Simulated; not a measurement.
Reaction (alkene loss): `CC(C)(C)[O][Ge][Cl]` → `[OH][Ge][Cl]` + isobutene

Computed with an electronic-structure code on PBE0-D4/def2-TZVP structures; ΔE is electronic, products minus reactants. CBS: MP2 limit from def2 TZ/QZ plus the TZ coupled-cluster correction, frozen cores. This one scheme is used for every species. Functionals use def2-TZVPP. HSE06 is defined as in plane-wave codes. For Ge outer-core shells are correlated without core-valence functions, which leaves a few kJ/mol of doubt a bond. Scalar relativity is left out up to krypton. Each species was taken in one conformer, which may not be the lowest.

`CC(C)(C)[O][Ge][Cl]`:

Z-matrix (Å, degrees):
```
C
C 1 1.521
H 1 1.091 2 111.0
H 1 1.092 2 110.2 3 -120.7
H 1 1.092 2 110.2 3 120.0
C 2 1.521 1 111.3 3 -57.1
C 2 1.520 1 110.5 3 179.6
O 2 1.435 1 109.4 3 63.8
H 6 1.092 2 110.2 1 177.7
H 6 1.091 2 111.0 1 57.1
H 6 1.092 2 110.2 1 -63.0
H 7 1.092 2 110.3 1 -58.3
H 7 1.092 2 110.3 1 -178.1
H 7 1.092 2 110.6 1 61.8
Ge 8 1.754 2 141.3 1 -61.0
Cl 15 2.229 8 104.6 2 -0.0
```

`[OH][Ge][Cl]`:

```xyz
4

O    -0.384    1.056   -0.268
Ge    0.881    0.317    0.727
Cl    0.445   -1.806    0.286
H    -0.942    0.433   -0.746
```

`C=C(C)C`:

Z-matrix (Å, degrees):
```
C
C 1 1.496
H 1 1.095 2 110.8
H 1 1.091 2 111.9 3 -121.0
H 1 1.095 2 110.8 3 117.9
C 2 1.496 1 115.7 3 -58.8
C 2 1.329 1 122.2 3 121.2
H 6 1.095 2 110.8 1 59.4
H 6 1.095 2 110.8 1 -58.6
H 6 1.091 2 111.8 1 -179.6
H 7 1.085 2 121.4 1 180.0
H 7 1.085 2 121.4 1 -0.0
```

```
             level  ΔE (kJ/mol)  difference from CCSD(T)/CBS
            PBE-D4         67.3                         -1.0
         r2SCAN-D4         71.0                          2.7
            B97M-V         67.0                         -1.3
           PBE0-D4         75.0                          6.7
        r2SCANh-D4         72.8                          4.5
          HSE06-D4         74.0                          5.7
            B2PLYP         51.6                        -16.7
            r2SCAN         65.6                         -2.7
           r2SCANh         67.1                         -1.2
           r2SCAN0         69.5                          1.2
             HSE06         59.0                         -9.3
           LC-ωPBE         69.3                          1.0
     HF/def2-TZVPP         31.2                        -37.1
    MP2/def2-TZVPP         75.4                          7.1
   CCSD/def2-TZVPP         64.1                         -4.2
SCS-MP2/def2-QZVPP         63.7                         -4.6
       CCSD(T)/CBS         68.3                            0
```

Q: What do rigid-rotor, harmonic-oscillator terms from PBE0-D4/def2-TZVP frequencies (298.15 K, 1 bar) make of the CCSD(T)/CBS value? (Best estimate.)

A: Computed: ΔZPE = -11.4 kJ/mol, ΔH = +58.8 kJ/mol, ΔS = 175 J/(mol·K), ΔG = +6.6 kJ/mol.

Largest T1 diagnostic among the species: 0.014.

From PBE to PBE0 (25 % exact exchange), in def2-TZVPP and without D4, ΔE moves by +9.5 kJ/mol. The D4 term adds +27.9 kJ/mol with B3LYP and +15.9 kJ/mol with PBE0; it sums over pairs of atoms, weighted by their polarisabilities, and B3LYP, whose exchange is more repulsive, gets the larger term. In def2-TZVPP, CCSD(T) changes the Hartree–Fock value by +37.8 kJ/mol (the triples alone add +4.8 kJ/mol) and MP2 changes it by +44.2 kJ/mol.

B3LYP here is the variant with VWN-RPA as its local correlation; programs differ in this.

CCSD(T)/CBS has its own doubt, a few kJ/mol and more with outer-core shells, so smaller differences from it don't rank the levels.

Wall times of runs on species here (4 to 16 atoms): LC-wPBE/def2-TZVPP single point (3 runs), 1.8 to 10 s each on 2 to 4 threads, plus one NVIDIA H100 GPU for one of the runs; PBE0-D4/def2-TZVPP single point (3 runs), 1.8 to 6.5 s each on 2 to 4 threads, plus one NVIDIA H100 GPU for one of the runs; r2SCAN-D4/def2-TZVPP single point (3 runs), 3.1 to 7 s each on 2 to 4 threads, plus one NVIDIA H100 GPU for one of the runs; MP2/def2-QZVPP single point, 11 s on one NVIDIA H100 GPU, with 4 threads; PBE0-D4/def2-TZVP relaxation (3 runs), 13 to 32 s each on 2 to 4 threads, plus one NVIDIA H100 GPU for one of the runs; PBE0-D4/def2-TZVP vibrational analysis (3 runs), 82 s to 2.3 min each on 2 to 4 threads, plus one NVIDIA H100 GPU for one of the runs. They ran on AMD EPYC 7R13 or Arm Neoverse V1 (where recorded). Some hosts and some GPUs were shared, so the times are rough. The program was a development build.
